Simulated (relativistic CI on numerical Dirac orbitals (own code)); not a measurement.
**Energy levels of Cf³⁸⁺**

Computed by Dirac-Coulomb-Breit CI, KLI orbitals optimised for each configuration, model QED (radiative potential, 1s self-energy scaled to tabulated hydrogen-like ionisation energies), unscaled Slater integrals (own radial code, finite nucleus).

Configuration list (outside the closed core [Ar] 3d10 4s2): 4p⁶4d¹⁰4f¹⁴, 4p⁶4d¹⁰4f¹³5s, 4p⁶4d¹⁰4f¹²5s², 4p⁶4d¹⁰4f¹³5p, 4p⁶4d¹⁰4f¹²5s5p, 4p⁶4d¹⁰4f¹³5d, 4p⁶4d¹⁰4f¹²5p², 4p⁶4d¹⁰4f¹²5s5d, 4p⁶4d⁹4f¹⁴5s, 4p⁶4d⁹4f¹³5s², 4p⁶4d¹⁰4f¹²5p5d, 4p⁶4d¹⁰4f¹³5f, 4p⁶4d⁹4f¹³5s5p, 4p⁶4d⁹4f¹⁴5p, 4p⁶4d¹⁰4f¹³6s, 4p⁶4d¹⁰4f¹²5d², 4p⁶4d¹⁰4f¹³5g, 4p⁶4d⁹4f¹³5p², 4p⁶4d¹⁰4f¹³6p, 4p⁶4d⁹4f¹³5s5d, 4p⁶4d⁸4f¹⁴5s², 4p⁶4d⁹4f¹⁴5d, 4p⁵4d¹⁰4f¹³5s², 4p⁶4d¹⁰4f¹³6d, 4p⁶4d⁹4f¹³5p5d, 4p⁵4d¹⁰4f¹⁴5s, 4p⁶4d¹⁰4f¹³6f, 4p⁶4d⁸4f¹⁴5s5p, 4p⁵4d¹⁰4f¹³5s5p, 4p⁶4d¹⁰4f¹³7s, 4p⁶4d⁹4f¹⁴5f, 4p⁶4d⁹4f¹³5d², 4p⁶4d¹⁰4f¹³7p, 4p⁶4d⁸4f¹⁴5p², 4p⁶4d⁸4f¹⁴5s5d, 4p⁵4d¹⁰4f¹³5p². Levels of other configurations are missing.

| No. | Configuration | Term | J | E (eV) | % | Landé g | Lifetime (s) | jj configuration (%) |
| --- | --- | --- | --- | --- | --- | --- | --- | --- |
| 1 | 4p⁶4d¹⁰4f¹⁴ | ¹S | 0 | 0.000 | 100 |  |  | closed (100) |
| 2 | 4p⁶4d¹⁰4f¹³5s | ³F° | 4 | 233.622 | 100 | 1.244 |  | 4f7/2^7 5s (100) |
| 3 | 4p⁶4d¹⁰4f¹³5s | ¹F° | 3 | 234.587 | 52 | 1.033 |  | 4f7/2^7 5s (100) |
| 4 | 4p⁶4d¹⁰4f¹³5s | ³F° | 2 | 250.681 | 100 | 0.659 | 2.66e-05 | 4f5/2^5 4f7/2^8 5s (100) |
| 5 | 4p⁶4d¹⁰4f¹³5s | ³F° | 3 | 251.510 | 52 | 1.037 |  | 4f5/2^5 4f7/2^8 5s (100) |
| 6 | 4p⁶4d¹⁰4f¹³5p | ³D | 3 | 315.451 | 57 | 1.204 | 1.85e-11 | 4f7/2^7 5p1/2 (100) |
| 7 | 4p⁶4d¹⁰4f¹³5p | ³G | 4 | 316.159 | 43 | 1.075 | 1.80e-11 | 4f7/2^7 5p1/2 (100) |
| 8 | 4p⁶4d¹⁰4f¹³5p | ³G | 3 | 332.655 | 75 | 0.815 | 1.82e-11 | 4f5/2^5 4f7/2^8 5p1/2 (100) |
| 9 | 4p⁶4d¹⁰4f¹³5p | ³F | 2 | 334.079 | 43 | 0.890 | 1.76e-11 | 4f5/2^5 4f7/2^8 5p1/2 (100) |
| 10 | 4p⁶4d¹⁰4f¹³5p | ³G | 5 | 430.409 | 100 | 1.195 | 1.28e-12 | 4f7/2^7 5p3/2 (100) |
| 11 | 4p⁶4d¹⁰4f¹³5p | ¹D | 2 | 430.732 | 53 | 1.061 | 1.34e-12 | 4f7/2^7 5p3/2 (99) |
| 12 | 4p⁶4d¹⁰4f¹³5p | ¹F | 3 | 432.357 | 43 | 1.133 | 1.27e-12 | 4f7/2^7 5p3/2 (100) |
| 13 | 4p⁶4d¹⁰4f¹³5p | ³F | 4 | 434.059 | 72 | 1.176 | 1.22e-12 | 4f7/2^7 5p3/2 (100) |
| 14 | 4p⁶4d¹⁰4f¹³5p | ³D | 1 | 445.743 | 100 | 0.490 | 1.35e-12 | 4f5/2^5 4f7/2^8 5p3/2 (100) |
| 15 | 4p⁶4d¹⁰4f¹³5p | ³G | 4 | 448.278 | 53 | 1.032 | 1.27e-12 | 4f5/2^5 4f7/2^8 5p3/2 (100) |
| 16 | 4p⁶4d¹⁰4f¹³5p | ³F | 2 | 449.513 | 55 | 0.861 | 1.26e-12 | 4f5/2^5 4f7/2^8 5p3/2 (99) |
| 17 | 4p⁶4d¹⁰4f¹³5p | ³F | 3 | 450.862 | 49 | 0.990 | 1.22e-12 | 4f5/2^5 4f7/2^8 5p3/2 (100) |
| 18 | 4p⁶4d¹⁰4f¹²5s² | ³H | 6 | 477.092 | 94 | 1.151 |  | 4f7/2^6 (97) |
| 19 | 4p⁶4d¹⁰4f¹²5s² | ³F | 4 | 478.770 | 60 | 1.136 | 4.76e-08 | 4f7/2^6 (99) |
| 20 | 4p⁶4d¹⁰4f¹²5s² | ¹D | 2 | 485.021 | 52 | 1.043 | 4.81e-08 | 4f7/2^6 (97) |
| 21 | 4p⁶4d¹⁰4f¹²5s² | ³H | 5 | 493.474 | 99 | 1.027 | 1.34e-05 | 4f5/2^5 4f7/2^7 (99) |
| 22 | 4p⁶4d¹⁰4f¹²5s² | ³P | 0 | 495.140 | 63 |  |  | 4f7/2^6 (95) |
| 23 | 4p⁶4d¹⁰4f¹²5s² | ¹G | 4 | 495.531 | 36 | 1.029 | 9.93e-08 | 4f5/2^5 4f7/2^7 (99) |
| 24 | 4p⁶4d¹⁰4f¹²5s² | ³F | 3 | 496.094 | 99 | 1.077 | 2.07e-07 | 4f5/2^5 4f7/2^7 (99) |
| 25 | 4p⁶4d¹⁰4f¹²5s² | ³P | 2 | 501.716 | 57 | 1.143 | 4.23e-07 | 4f5/2^5 4f7/2^7 (93) |
| 26 | 4p⁶4d¹⁰4f¹²5s² | ¹I | 6 | 503.452 | 94 | 1.003 |  | 4f5/2^5 4f7/2^7 (97) |
| 27 | 4p⁶4d¹⁰4f¹²5s² | ³P | 1 | 505.595 | 99 | 1.495 |  | 4f5/2^5 4f7/2^7 (99) |
| 28 | 4p⁶4d¹⁰4f¹²5s² | ³H | 4 | 511.609 | 68 | 0.865 | 1.61e-07 | 4f5/2^4 4f7/2^8 (99) |
| 29 | 4p⁶4d¹⁰4f¹²5s² | ¹D | 2 | 517.275 | 46 | 0.961 | 2.00e-07 | 4f5/2^4 4f7/2^8 (95) |
| 30 | 4p⁶4d¹⁰4f¹²5s² | ¹S | 0 | 530.927 | 63 |  |  | 4f5/2^4 4f7/2^8 (95) |

Energies count from the lowest computed level; ° marks odd parity; lifetimes are radiative, by E1, M1, E2, M2 decay to levels of this space only; some are left blank where a channel outside the calculation adds to the decay or the decay crosses a small, uncertain gap. Filled j subshells are mostly left out of the jj labels.

The mean weight of the leading LS term, summed over parents, in these 30 levels is 69 %, and that of the leading jj configuration (from the same eigenvectors) 99 %, so jj coupling describes them better and the LS labels are nominal.

At this charge energies of transitions that change n are usually good to better than 1 %, and those within a shell (Δn = 0) to a few per cent.

LS names give the leading component of a level, which can be under half, so a name can repeat, a term be missing and a line seem to break the LS rules.

The run behind this took 6.8 s of wall time on one thread (processor not recorded).
